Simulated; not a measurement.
The numbers below are computed, except where a source is named.
Ionisation of Fr, [Rn] 7s1, to Fr+, [Rn], under several functionals. Dirac Kohn-Sham, spin-unpolarised, spherical densities, finite nucleus; a radial shooting solver on a logarithmic mesh with Libxc functionals.

functional,E(Fr) (hartree),Exc (hartree),IE (eV),-e(HOMO) (eV),<r> HOMO (bohr),IE error (eV)
SOGGA,-24311.4907,-425.8849,3.888,2.073,5.546,-0.185
"LDA (Slater exchange, VWN5 correlation)",-24305.8640,-420.2136,4.185,2.332,5.397,+0.113
B86b exchange with PBE correlation,-24319.9851,-434.4546,4.024,2.186,5.504,-0.049
revPBE,-24318.8448,-433.3038,3.954,2.098,5.599,-0.119
HCTH/407,-24331.4724,-446.3352,4.299,2.239,5.703,+0.226
exchange-only PBE,-24313.0581,-427.4556,3.743,1.798,5.768,-0.329
OLYP,-24326.4976,-441.1938,3.911,1.876,5.754,-0.162
PBE,-24318.3899,-432.8444,4.030,2.170,5.523,-0.043

NIST Atomic Spectra Database: 4.073 eV (measured). Closest: PBE. The Delta-SCF values span 0.56 eV, the total energies 25.61 hartree. The highest occupied level is 7s1/2. Spin polarisation and multiplet splitting are left out, so open shells lie too high by an amount that depends on their filling.

Beside tabulated values, note that spin-unpolarised runs miss the spin-polarisation part of the exchange energy of open shells.

Timing: 16 timed runs behind this took 0.18 to 0.26 s of wall time each (median 0.21 s), on one thread (processor not recorded).
